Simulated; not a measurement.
The numbers below are computed, except where a source is named.
Task: Neutral bohrium, 107 electrons, occupied as [Rn] 5f14 6d6.25 7s0.75 (fractional occupations, a model configuration). Level of theory: Dirac Kohn-Sham, PBE, spin-unpolarised, spherical densities, point nucleus; open shells are shared between the two j in proportion to 2j + 1 (a radial shooting solver on a logarithmic mesh with Libxc functionals). Some entries of the table are withheld. Estimate them.

| orbital | occ. | eigenvalue (hartree) | <r> (bohr) | <r^2> (bohr^2) |
|---|---|---|---|---|
| 1s1/2 | 2 | -6253.450 | 0.01063 | 0.0001634 |
| 2s1/2 | 2 | -1242.755 | 0.04373 | 0.002345 |
| 2p1/2 | 2 | -1202.283 | 0.03450 | 0.001551 |
| 2p3/2 | 4 | -892.8335 | 0.04706 | 0.002705 |
| 3s1/2 | 2 | -328.1827 | 0.1153 | 0.01541 |
| 3p1/2 | 2 | -310.1527 | 0.1074 | 0.01362 |
| 3p3/2 | 4 | -236.0804 | 0.1297 | 0.01962 |
| 3d3/2 | 4 | -210.0286 | 0.1109 | 0.01444 |
| 3d5/2 | 6 | -196.7203 | 0.1171 | 0.01597 |
| 4s1/2 | 2 | -90.99502 | 0.2480 | 0.06965 |
| 4p1/2 | 2 | -82.60303 | 0.2445 | 0.06829 |
| 4p3/2 | 4 | -61.89515 | 0.2860 | 0.09296 |
| 4d3/2 | 4 | (1) | 0.2781 | 0.08908 |
| 4d5/2 | 6 | (2) | 0.2894 | 0.09626 |
| 4f5/2 | 6 | -29.48854 | 0.2696 | 0.08409 |
| 4f7/2 | 8 | -28.48415 | 0.2749 | 0.08730 |
| 5s1/2 | 2 | -22.26183 | 0.4960 | 0.2754 |
| 5p1/2 | 2 | -18.68109 | (3) | 0.2899 |
| 5p3/2 | 4 | -12.99127 | (4) | 0.3936 |
| 5d3/2 | 4 | -7.94015 | 0.6346 | 0.4569 |
| 5d5/2 | 6 | -7.11992 | 0.6614 | 0.4962 |
| 6s1/2 | 2 | -3.52813 | 1.053 | 1.238 |
| 6p1/2 | 2 | -2.36028 | 1.148 | 1.481 |
| 6p3/2 | 4 | -1.34642 | 1.411 | 2.241 |
| 5f5/2 | 6 | (5) | 0.8226 | 0.7996 |
| 5f7/2 | 8 | (6) | 0.8451 | 0.8458 |
| 7s1/2 | 0.75 | -0.25503 | 2.931 | (7) |
| 6d3/2 | 2.5 | -0.17046 | (8) | 5.612 |
| 6d5/2 | 3.75 | -0.11418 | (9) | 7.095 |

Result: 
(1) 4d3/2 eigenvalue (hartree): -49.40702
(2) 4d5/2 eigenvalue (hartree): -45.92237
(3) 5p1/2 <r> (bohr): 0.5077
(4) 5p3/2 <r> (bohr): 0.5920
(5) 5f5/2 eigenvalue (hartree): -1.33666
(6) 5f7/2 eigenvalue (hartree): -1.18684
(7) 7s1/2 <r^2> (bohr^2): 9.781
(8) 6d3/2 <r> (bohr): 2.161
(9) 6d5/2 <r> (bohr): 2.410

The run behind this took 0.27 s of wall time on one thread (processor not recorded).
